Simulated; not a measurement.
The numbers below are computed, except where a source is named.
Numerical settings for the lawrencium ion Lr3+, [Rn] 5f14. Level of theory: scalar-relativistic Kohn-Sham, r2SCAN, spin-polarised, spherical densities, finite nucleus; meta-GGA in the generalised Kohn-Sham scheme; Fermi nuclear charge, rms radius 5.95 fm (estimated from 0.836 A^(1/3) + 0.57 fm) (a radial shooting solver on a logarithmic mesh with Libxc functionals). The defaults (mesh step 0.008 in ln r, mesh end at 40 bohr or more with all orbitals vanishing there, Anderson mixing 0.5 over 9 steps, residual threshold near 1e-9 with the energy settled to 1e-9 hartree or 1e-11 of itself, here a cap of 59 iterations) give E = -37495.108 hartree and 5f at -37.752 eV in 13 iterations. Run on one thread of a shared host, so times are rough (Arm Neoverse V1): 0.35 s of CPU time, 0.35 s wall, 13 iterations on 2259 mesh points. Changes against that run (0 stands for a change within the tolerance of the run):

setting                    iterations  converged  E (mhartree)  e(5f) (meV)  CPU (s)
mesh step in ln r 0.012            13        yes       +0.0013            0     0.24
mesh step in ln r 0.12              4         no      diverged            -     0.02
mesh step in ln r 0.02             13        yes       -0.0358            0     0.15
mesh end (bohr) 2                  11        yes     +7.73e+03    +3.33e+04     0.27
mesh end (bohr) 400                13        yes             0            0     0.35
residual threshold 1e-05           11        yes             0        +0.46     0.31
residual threshold 1e-13           31        yes             0      +0.0319     0.52
mixing 1                           10        yes             0      -0.0302     0.28
linear mixing, mixing 0.5          22        yes      +0.00295      +0.0352     0.51
linear mixing, mixing 0.2          59         no      +0.00611      +0.0298      1.2
mixing history 20                  13        yes             0       +0.121     0.34
iteration cap 5                     5         no          +109    -2.38e+03     0.16

Settings that end as converged yet miss the energy by more than 1 mhartree: mesh end (bohr) 2 (+7.73 hartree). A mesh that ends early acts as a hard wall.
